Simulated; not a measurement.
Reactions of `C[SiH2][GeH2][OH]`.

Isolated molecules relaxed with PBE0-D4/def2-TZVP; ΔE leaves out vibrations. CBS: MP2 limit from def2 TZ/QZ plus the TZ coupled-cluster correction, frozen cores. This one scheme is used for every species. Functionals use def2-TZVPP. def2 core potentials past Kr. For Br, Ge, Sb outer-core shells are correlated without core-valence functions, which leaves a few kJ/mol of doubt a bond. Scalar relativity is left out up to krypton. Each species was taken in one conformer, which may not be the lowest.

| reaction | CCSD(T)/CBS(def2) (kJ/mol) |
| --- | --- |
| `C[SiH2][GeH2][OH]` + H₂O → `[OH][GeH2][OH]` + `C[SiH3]` | -26 |
| `C[SiH2][GeH2][OH]` + `BN[SiH3]` → `BN([SiH3])[SiH2]C` + `[OH][GeH3]` | -36 |
| `C[SiH2][GeH2][OH]` + `OB(O)S` → `C[SiH2]SB(O)O` + `[OH][GeH3]` | -59 |
| `C[SiH2][GeH2][OH]` + `FCS` → `C[SiH2]SCF` + `[OH][GeH3]` | -48 |
| `C[SiH2][GeH2][OH]` + `N[SiH](O)F` → `[OH][GeH2][NH][SiH](O)F` + `C[SiH3]` | ? |
| `C[SiH2][GeH2][OH]` + HBr → `[OH][GeH2][Br]` + `C[SiH3]` | -80 |
| `C[SiH2][GeH2][OH]` + `N[SiH3]` → `[OH][GeH2][NH][SiH3]` + `C[SiH3]` | ? |
| `C[SiH2][GeH2][OH]` + `[CH3][GeH]([SH])[Cl]` → `C[S][GeH]([CH3])[Cl]` + `[OH][GeH2][SiH3]` | ? |
| `C[SiH2][GeH2][OH]` + `[SH][SbH2]` → `C[SiH2][S][SbH2]` + `[OH][GeH3]` | -56 |
| `C[SiH2][GeH2][OH]` + `OCO` → `C[SiH2]OCO` + `[OH][GeH3]` | -77 |

(1) Fill in the missing values. (Best estimate.)

Largest T1 diagnostic: 0.013, for `[SH][SbH2]`.

## Answers

(1) The program gave: `C[SiH2][GeH2][OH]` + `N[SiH](O)F` → `[OH][GeH2][NH][SiH](O)F` + `C[SiH3]`: -28.3 kJ/mol; `C[SiH2][GeH2][OH]` + `N[SiH3]` → `[OH][GeH2][NH][SiH3]` + `C[SiH3]`: -22.3 kJ/mol; `C[SiH2][GeH2][OH]` + `[CH3][GeH]([SH])[Cl]` → `C[S][GeH]([CH3])[Cl]` + `[OH][GeH2][SiH3]`: +58.6 kJ/mol.

Wall-clock times of runs on species here (2 to 15 atoms): PBE0-D4/def2-TZVPP single point (24 runs), 0.2 to 11 s each on 2 to 4 threads, plus one NVIDIA H100 GPU for 4 of the runs; PBE0-D4/def2-TZVP vibrational analysis (17 runs), 0.8 s to 5.6 min each on 2 to 4 threads, plus one NVIDIA H100 GPU for 3 of the runs. They ran on various AMD EPYC, Arm Neoverse and Intel Xeon processors (where recorded). Some hosts and some GPUs were shared with other jobs. The program was a development build.
